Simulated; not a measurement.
```yaml
crystal:
  periodic: [false, false, false]
  atoms:
    - {symbol: Al, position_ang: [-0.001978, 0.016575, -0.912353]}
    - {symbol: C, position_ang: [0.005327, -0.025510, 1.514720]}
    - {symbol: O, position_ang: [0.006034, -0.050134, 2.773569]}
    - {symbol: F, position_ang: [1.842325, 0.027241, -1.134149]}
    - {symbol: F, position_ang: [-0.932522, 1.613927, -1.095839]}
    - {symbol: F, position_ang: [-0.919175, -1.582098, -1.145937]}
basis:
  gaussian: {orbitals: def2-mTZVPP}
hamiltonian: {xc: {name: SPW92}}
output: {forces: true}
```

```sh
$ dft run in.yaml --threads 4 --pin off --events-out ev --progress --plain --max-ram 3916MiB
```

Output, abridged:

```
Functional definition: SPW92
1022 factors; their error is unknown
mean field evaluation 1: about -17727.3694 eV, gradient 7.4e1 eV
mean field evaluation 2: about -17632.3172 eV, gradient 2.5e2 eV
mean field evaluation 4: about -17733.9258 eV, gradient 3.1e1 eV
mean field evaluation 8: about -17735.6224 eV, gradient 2.6e-1 eV
mean field evaluation 16: about -17735.6076 eV, gradient 1.2e-4 eV
mean field -17735.60756554 eV, -651.7715564071 hartree, gradient 2.2e-5 eV, S^2 0.000000; 0 other end points of the search recorded, 0 dependent functions left out
reference -17735.60760424 eV, -651.7715578293 hartree; 27, 27 occupied and 110, 110 virtual orbitals, 1022 factors
Total energy: -17735.60760424 eV, -651.7715578293 hartree
Atom 0 at    -0.001978     0.016575    -0.912353 Å, force    -0.004833     0.008187    -0.675974 eV/Å
Atom 1 at     0.005327    -0.025510     1.514720 Å, force     0.002227    -0.195438     9.841140 eV/Å
Atom 2 at     0.006034    -0.050134     2.773569 Å, force    -0.005501     0.211841   -10.805251 eV/Å
Atom 3 at     1.842325     0.027241    -1.134149 Å, force    -3.775222    -0.023205     0.564788 eV/Å
Atom 4 at    -0.932522     1.613927    -1.095839 Å, force     1.905714    -3.271735     0.486364 eV/Å
Atom 5 at    -0.919175    -1.582098    -1.145937 Å, force     1.877616     3.270351     0.588934 eV/Å
Dipole moment:     0.002640    -0.010900     0.670913 e Å
```

It took 0.6 s on 4 threads of Intel Xeon on a shared host.
